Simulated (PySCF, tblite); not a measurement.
Isomers of C7H10B2. Calculated harmonic vibrations of the isolated species, GFN2-xTB (tblite), most abundant isotopes, no scaling. Errors from tens to a few hundred cm⁻¹ against measured bands are possible. Modes of hydrogen on boron can be 10 to 20 % off. One conformer each.

Electronic energies: PBE0-D3(BJ)/def2-SVP at its own geometries (PySCF, gas phase).

| SMILES | electronic energy, lowest = 0 (kJ/mol) |
| --- | --- |
| B1C=CB(C2CC2)C=C1 | 109.4 |
| BC(B)c1ccccc1 | 65.2 |
| BCBc1ccccc1 | 0.0 |

Problem. How do GFN2-xTB zero-point energies change the relative energies?

Solution. 
| SMILES | ZPE (kJ/mol) | of it from modes above 1550 cm⁻¹ | electronic (kJ/mol) | with ZPE, lowest = 0 (kJ/mol) | lowest mode (cm⁻¹) | rings |
| --- | --- | --- | --- | --- | --- | --- |
| BCBc1ccccc1 | 386.8 | 194.0 | 0.0 | 0.0 | 39 | 1 |
| BC(B)c1ccccc1 | 381.9 | 192.0 | 65.2 | 60.3 | 66 | 1 |
| B1C=CB(C2CC2)C=C1 | 394.4 | 198.3 | 109.4 | 116.9 | 17 | 2 |

The zero-point energies span 12.5 kJ/mol, from `BC(B)c1ccccc1` to `B1C=CB(C2CC2)C=C1`. The order is unchanged.

Problem. And how do the electronic energies of GFN2-xTB itself compare?

Solution. `BCBc1ccccc1` 13.2; `BC(B)c1ccccc1` 0.0; `B1C=CB(C2CC2)C=C1` 197.5 kJ/mol, lowest = 0. Against the energies above, taken from the same isomer `BCBc1ccccc1`, the largest difference is 78.4 kJ/mol. The two levels were optimised apart and needn't hold the same conformer.

Wall time of the runs with 19 atoms in the input: PBE0-D3(BJ)/def2-SVP geometry optimisation in PySCF (3 runs), 2.1 to 3.7 min each. They ran on one thread of various Arm Neoverse and Intel Xeon processors. The hosts were shared with other jobs.
